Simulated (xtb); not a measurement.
xtb input:

```bash
xtb mol.xyz --gfn 2 --sp --chrg 0 --uhf 2
```
mol.xyz:
```
3

Si    -0.00000000    -0.00000000    -1.23570419
C      0.00000000     0.00000000     0.57438802
O      0.00000000     0.00000000     1.73169132
```

Problem. Which total energy does the run end on?

Solution. -7.78123 Eh (GFN2-xTB).
